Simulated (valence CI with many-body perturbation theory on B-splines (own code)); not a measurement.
E1 line list for Ds⁶⁺

Level of theory: relativistic CI+MBPT: four valence electrons over a frozen Dirac-Fock core [Rn] 5f14, a basis of 7 s, 7 p, 8 d, 6 f, 4 g, 1 h functions for each j, with the one-electron correlation potential Σ1, the two-electron term Σ2, the three-electron term Σ3, Breit, model QED; selected CI, second order for the rest, scaled by the run's own slope (own B-spline code, finite nucleus).

No measured spectrum was set against this ion. As an estimate, terms of the open shell hold to 2 to 4 % of their energy, and close levels can change places; different configurations can be misplaced against each other by 1,000 to 8,000 cm⁻¹. The list stops below the first excitations out of the core. The start configuration was taken from a lighter ion of the sequence.

Lines 151 to 200 of 600 in falling wavelength, among levels below 269920 cm⁻¹, chosen from the strongest by gf and those to the six lowest levels. Wavelengths and rates use the calculated energies, so an error of 2000 cm⁻¹ moves a line at 699.9 Å by 1.4 % and its rate by three times that or more. Electric multipoles are in the length gauge, E1 and E2 with the static RPA response of the core. Weak lines are less certain than strong ones. Lines between different terms over intervals too small for the method are left out, as are lines whose strength nearly cancels. Where a level lies close to another of its J and parity, the split of strength between their lines is uncertain. The highest levels of a list are the least certain.

Levels are named by their leading jj configuration (3d3/2^4 stands for four electrons in 3d with j = 3/2), which in mixed levels can hold well under half, so a name can repeat and another be missing. Letters in brackets count levels of one name in rising energy.

```
λ vac (Å)                          Upper                       Lower   A (s⁻¹)  S (a.u.)
    699.9  (6d3/2^2 6d5/2 7p3/2) J=1 [a]  (6d3/2^2 6d5/2 7s) J=2 [b]  5.83e+08  2.96e-01
    697.7      (6d3/2^2 6d5/2 7p3/2) J=0  (6d3/2^2 6d5/2 7s) J=1 [b]  1.28e+09  2.15e-01
    691.4  (6d3/2^2 6d5/2 7p3/2) J=3 [a]  (6d3/2^2 6d5/2 7s) J=2 [b]  3.01e+08  3.44e-01
    690.7            (6d3/2^3 7p1/2) J=1         (6d3/2^3 6d5/2) J=1  3.57e+07  1.74e-02
    690.1  (6d3/2^2 6d5/2 7p3/2) J=4 [c]  (6d3/2^2 6d5/2 7s) J=3 [c]  3.31e+08  4.83e-01
    688.3  (6d3/2^2 6d5/2 7p3/2) J=2 [a]  (6d3/2^2 6d5/2 7s) J=2 [b]  4.22e+08  3.39e-01
    684.5  (6d3/2^2 6d5/2 7p3/2) J=2 [b]  (6d3/2^2 6d5/2 7s) J=3 [b]  4.63e+08  3.66e-01
    681.5  (6d3/2 6d5/2^2 7p1/2) J=2 [c]   (6d3/2^2 6d5/2^2) J=2 [d]  3.48e+08  2.71e-01
    679.3  (6d3/2 6d5/2^2 7p1/2) J=5 [b]     (6d3/2 6d5/2^3) J=4 [a]  2.80e+08  4.76e-01
    677.3  (6d3/2^2 6d5/2 7p3/2) J=3 [c]  (6d3/2^2 6d5/2 7s) J=4 [b]  3.06e+08  3.28e-01
    676.9  (6d3/2^2 6d5/2 7p3/2) J=3 [b]  (6d3/2^2 6d5/2 7s) J=2 [b]  1.52e+09  1.63e+00
    676.5  (6d3/2^2 6d5/2 7p1/2) J=3 [a]         (6d3/2^3 6d5/2) J=3  1.85e+08  1.98e-01
    675.5  (6d3/2^2 6d5/2 7p3/2) J=2 [c]  (6d3/2^2 6d5/2 7s) J=1 [b]  1.16e+09  8.85e-01
    674.4            (6d3/2^3 7p3/2) J=3   (6d3/2^2 6d5/2^2) J=2 [d]  3.89e+08  4.12e-01
    674.2  (6d3/2^2 6d5/2 7p3/2) J=2 [b]  (6d3/2^2 6d5/2 7s) J=2 [b]  5.96e+08  4.51e-01
    674.0  (6d3/2^2 6d5/2 7p3/2) J=4 [b]  (6d3/2^2 6d5/2 7s) J=4 [b]  5.38e+08  7.32e-01
    671.9  (6d3/2^2 6d5/2 7p3/2) J=3 [c]  (6d3/2^2 6d5/2 7s) J=3 [b]  3.33e+08  3.49e-01
    670.9  (6d3/2^2 6d5/2 7p3/2) J=3 [a]     (6d3/2 6d5/2^3) J=2 [b]  2.87e+08  2.99e-01
    669.4  (6d3/2^2 6d5/2 7p1/2) J=1 [b]   (6d3/2^2 6d5/2^2) J=0 [a]  6.15e+07  2.73e-02
    668.7  (6d3/2^2 6d5/2 7p3/2) J=4 [b]  (6d3/2^2 6d5/2 7s) J=3 [b]  5.68e+08  7.54e-01
    668.7  (6d3/2^2 6d5/2 7p3/2) J=4 [c]  (6d3/2^2 6d5/2 7s) J=4 [b]  6.68e+08  8.86e-01
    668.1  (6d3/2 6d5/2^2 7p1/2) J=3 [b]            (6d3/2^3 7s) J=2  2.03e+08  2.10e-01
    667.3  (6d3/2^2 6d5/2 7p1/2) J=3 [a]         (6d3/2^3 6d5/2) J=4  2.67e+08  2.74e-01
    665.8  (6d3/2 6d5/2^2 7p1/2) J=4 [c]     (6d3/2 6d5/2^3) J=4 [a]  1.85e+08  2.43e-01
    665.1     (6d3/2 6d5/2 7s 7p1/2) J=2  (6d3/2^2 6d5/2 7s) J=1 [b]  2.53e+08  1.84e-01
    664.2  (6d3/2^2 6d5/2 7p3/2) J=1 [c]      (6d3/2^2 6d5/2 7s) J=0  1.13e+09  4.89e-01
    663.7  (6d3/2 6d5/2^2 7p1/2) J=4 [a]   (6d3/2^2 6d5/2^2) J=4 [b]  2.62e+08  3.41e-01
    663.5  (6d3/2^2 6d5/2 7p3/2) J=4 [c]  (6d3/2^2 6d5/2 7s) J=3 [b]  4.58e+08  5.95e-01
    661.4  (6d3/2^2 6d5/2 7p3/2) J=3 [d]  (6d3/2^2 6d5/2 7s) J=3 [b]  1.25e+09  1.25e+00
    660.4  (6d3/2^2 6d5/2 7p3/2) J=5 [b]  (6d3/2^2 6d5/2 7s) J=4 [b]  1.97e+09  3.08e+00
    659.0  (6d3/2^2 6d5/2 7p3/2) J=2 [d]  (6d3/2^2 6d5/2 7s) J=1 [b]  3.57e+08  2.52e-01
    658.7  (6d3/2^2 6d5/2 7p1/2) J=2 [a]         (6d3/2^3 6d5/2) J=2  1.38e+08  9.73e-02
    658.5  (6d3/2^2 6d5/2 7p1/2) J=3 [a]         (6d3/2^3 6d5/2) J=2  2.36e+08  2.33e-01
    658.3     (6d3/2 6d5/2 7s 7p1/2) J=4  (6d3/2^2 6d5/2 7s) J=4 [b]  4.92e+08  6.24e-01
    657.3     (6d3/2 6d5/2 7s 7p1/2) J=1      (6d3/2^2 6d5/2 7s) J=0  8.14e+08  3.42e-01
    657.3  (6d3/2^2 6d5/2 7p3/2) J=3 [b]     (6d3/2 6d5/2^3) J=2 [b]  5.03e+08  4.94e-01
    654.7  (6d3/2^2 6d5/2 7p3/2) J=1 [c]  (6d3/2^2 6d5/2 7s) J=1 [b]  8.72e+08  3.62e-01
    654.4  (6d3/2 6d5/2^2 7p1/2) J=3 [d]     (6d3/2 6d5/2^3) J=4 [a]  3.17e+08  3.07e-01
    653.2     (6d3/2 6d5/2 7s 7p1/2) J=4  (6d3/2^2 6d5/2 7s) J=3 [b]  4.99e+08  6.17e-01
    653.0     (6d3/2 6d5/2 7s 7p1/2) J=3  (6d3/2^2 6d5/2 7s) J=4 [b]  2.69e+08  2.58e-01
    651.7            (6d5/2^3 7p1/2) J=1  (6d3/2^2 6d5/2 7s) J=2 [b]  4.95e+08  2.03e-01
    649.6            (6d5/2^3 7p1/2) J=4     (6d3/2 6d5/2^3) J=3 [b]  3.38e+08  4.11e-01
    649.1  (6d3/2^2 6d5/2 7p3/2) J=2 [d]  (6d3/2^2 6d5/2 7s) J=3 [b]  1.79e+09  1.21e+00
    649.0      (6d3/2^2 6d5/2 7p3/2) J=0     (6d3/2 6d5/2^3) J=1 [b]  1.94e+09  2.62e-01
    647.9     (6d3/2 6d5/2 7s 7p1/2) J=1  (6d3/2^2 6d5/2 7s) J=1 [b]  5.12e+08  2.06e-01
    647.2  (6d3/2^2 6d5/2 7p3/2) J=2 [b]     (6d3/2 6d5/2^3) J=1 [b]  5.54e+08  3.70e-01
    646.1  (6d3/2^2 6d5/2 7p3/2) J=1 [b]     (6d3/2 6d5/2^3) J=2 [b]  5.42e+08  2.16e-01
    646.0  (6d3/2^2 6d5/2 7p3/2) J=5 [a]      (6d3/2^2 6d5/2 7s) J=5  1.53e+08  2.23e-01
    645.5  (6d3/2^2 6d5/2 7p3/2) J=1 [a]  (6d3/2^2 6d5/2 7s) J=2 [a]  1.95e+09  7.75e-01
    645.1  (6d3/2^2 6d5/2 7p1/2) J=4 [a]         (6d3/2^3 6d5/2) J=3  8.31e+08  9.92e-01
```

Timing: the calculation behind this took 5.1 min on one thread of Arm Neoverse V1. The host was shared with other jobs.
